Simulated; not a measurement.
`CS[Si](F)(Cl)Cl` and `CO[Si](F)(Cl)Cl` differ in one element.

PBE0-D4/def2-TZVP geometries, multiplicity 1. Each molecule was computed in one conformer, which needn't be the lowest.

| property | `CS[Si](F)(Cl)Cl` |
| --- | --- |
| ideal-gas entropy at 298 K and 1 bar (rigid rotor, harmonic PBE0-D4/def2-TZVP) / J/(mol·K) | 392 |
| HOMO energy (PBE0/def2-TZVPP) / eV | -7.70 |
| HOMO energy (ωB97M-V/def2-TZVPP) / eV | -9.89 |
| LUMO energy (ωB97M-V/def2-TZVPP) / eV | 1.66 |
| HOMO–LUMO gap (PBE0/def2-TZVPP) / eV | 7.42 |
| size of the dipole moment (PBE/def2-TZVPP) / D | 2.02 |

Give the same properties after the change, and the shifts. (An estimate is asked.)

The calculation gave: 
| property | `CO[Si](F)(Cl)Cl` | shift |
| --- | --- | --- |
| ideal-gas entropy at 298 K and 1 bar (rigid rotor, harmonic PBE0-D4/def2-TZVP) / J/(mol·K) | 381 | -11 |
| HOMO energy (PBE0/def2-TZVPP) / eV | -9.21 | -1.51 |
| HOMO energy (ωB97M-V/def2-TZVPP) / eV | -11.59 | -1.70 |
| LUMO energy (ωB97M-V/def2-TZVPP) / eV | 2.46 | 0.80 |
| HOMO–LUMO gap (PBE0/def2-TZVPP) / eV | 9.74 | 2.32 |
| size of the dipole moment (PBE/def2-TZVPP) / D | 1.94 | -0.08 |

With PBE0 the HOMO falls by 1.51 eV and the LUMO rises by 0.80 eV, so the gap widens by about 2.31 eV. PBE moves the HOMO by -1.15 eV and ωB97M-V by -1.70 eV. Dipoles are sizes alone; their direction can turn. Modes under 60 cm⁻¹, often nearly free rotors, make the harmonic entropy too high.

Positive LUMOs are unbound, so they and the gaps depend on the basis.

Wall-clock times of runs on species here (9 atoms): PBE0-D4/def2-TZVPP single point (2 runs), 2.4 to 5.5 s each; B97M-V/def2-TZVPP single point (2 runs), 4.8 to 11 s each; wB97M-V/def2-TZVPP single point (2 runs), 7 to 15 s each; PBE0-D4/def2-TZVP relaxation (2 runs), 23 to 43 s each; PBE0-D4/def2-TZVP vibrational analysis (2 runs), 1.7 to 2.9 min each. They ran on 4 threads of Arm Neoverse V2 (where recorded). Some hosts were shared with other jobs. The program was a development build.
